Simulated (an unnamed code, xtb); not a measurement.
One start relaxed at several levels (xtb for GFN2-xTB, else the unnamed code in def2-TZVP; correlated levels with the program's default frozen cores; the unnamed code runs restricted): C2H4OSi, drawn as O=[Si]1CC1.

```xyz
8

O      0.1216     1.8797    -2.0355
C     -0.7475    -0.1689     0.4521
C      0.7055    -0.4804     0.2510
Si     0.0544     0.8420    -0.9117
H     -1.4497    -0.9449     0.0823
H     -0.9802     0.4156     1.3666
H      0.9133    -1.4517    -0.2446
H      1.3828    -0.0913     1.0397
```
Charge 0, spin multiplicity 1.

MP2 started from a stationary point reached with PBE/def2-TZVP. Bonds are judged by distance (1.2 times the sum of covalent radii, 1.32 for bridging hydrogen, 1.5 where pieces are held stiffly; atoms across a flat four-ring of two O, N, S or halogen bridges, and doubly bridged s-block atoms, are not joined).

```tsv
level	first stationary point	lowering from it (kcal/mol)	final structure	point group	C–C bonds (Å)	C–Si bonds (Å)	O–Si bonds (Å)	lowest mode (cm⁻¹)	rough cost (core-s, shared machine)
GFN2-xTB	minimum	0.0	same bonds	C2v	1.589	1.868	1.506	210	-
PBE	minimum	0.0	same bonds	C2v	1.637	1.819	1.535	190	100
PBE0	minimum	0.0	same bonds	C2v	1.622	1.803	1.515	208	100
MP2	minimum	0.0	same bonds	C2v	1.634	1.810	1.530	204	200 (from a pre-relaxed start)
```

PBE: Another start of this set ends 12.3 kcal/mol lower at this level (bonds 1 C–C, 3 C–H, 1 C–Si, 1 H–O, 1 O–Si; Cs).
PBE0: Another start of this set ends 13.8 kcal/mol lower at this level (bonds 1 C–C, 2 C–H, 1 C–O, 2 C–Si, 2 H–Si, 1 O–Si; Cs).
MP2: Another start of this set ends 11.2 kcal/mol lower at this level (bonds 1 C–C, 2 C–H, 1 C–O, 2 C–Si, 2 H–Si, 1 O–Si; Cs).
